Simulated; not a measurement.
A geometry optimisation of C2H2AlFMg with B3LYP/6-31G*

The starting geometry of this gas-phase singlet was optimised with GFN2-xTB.

```yaml
atoms:
  - { symbol: C, position_ang: [-1.8438, -0.1287, 0.5342] }
  - { symbol: C, position_ang: [-0.5881, 0.1074, 0.5268] }
  - { symbol: Al, position_ang: [-0.9871, -1.8545, 0.0731] }
  - { symbol: F, position_ang: [-0.8826, -1.8108, -1.6390] }
  - { symbol: Mg, position_ang: [-1.0664, 0.5560, -1.5205] }
  - { symbol: H, position_ang: [-1.0779, 1.4395, -2.8202] }
  - { symbol: H, position_ang: [-0.7533, -3.2501, 0.6403] }
```

Task: Where would you expect an optimisation with B3LYP/6-31G* to take it?

Result: A bond breaks, giving a structure with F4 bridging Mg5 and Al3, given below by its coordinates. Distances that change by over a tenth: F4–Mg5 (2.38 → 2.03 Å). Contacts that open: C1–Mg5 (2.30 → 3.26 Å).

The energy falls by 0.51 eV over 24 steps:

```tsv
step	E − E(last) (eV)
1	0.507
4	0.190
6	0.134
9	0.035
11	0.006
14	0.003
16	0.000
19	0.000
21	0.000
24	0.000
```

Final geometry (Å):

```yaml
atoms:
  - { symbol: C, position_ang: [-1.4321, -0.4293, 1.3477] }
  - { symbol: C, position_ang: [-1.2466, 0.3367, 0.3659] }
  - { symbol: Al, position_ang: [-1.0361, -1.8603, 0.1832] }
  - { symbol: F, position_ang: [-0.8730, -1.4861, -1.5407] }
  - { symbol: Mg, position_ang: [-0.9772, 0.5323, -1.7356] }
  - { symbol: H, position_ang: [-0.8328, 1.3631, -3.2163] }
  - { symbol: H, position_ang: [-0.8014, -3.3975, 0.3906] }
```

Frequencies at the end are all real (lowest 25 cm⁻¹). Run with an electronic-structure code, 3.9 min on 1 thread of AMD EPYC (Zen 3), on a shared host.
